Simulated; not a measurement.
Input for the program:
Input:
```yaml
crystal:
  periodic: [false, false, false]
  atoms:
    - {symbol: S, position_ang: [0.00000000, 0.00000000, 0.00000000]}
basis:
  gaussian:
    orbitals: cc-pVTZ
hamiltonian:
  xc: {name: wB97M-V}
magnetization: {spin_polarized: true, initial_magnetization: 2}
accuracy: high
```

Task: What does this run give for the total energy, <S^2>?

Result: 
```json
{
 "total_energy": "-398.0978 Eh",
 "<S^2>": "2.003"
}
```
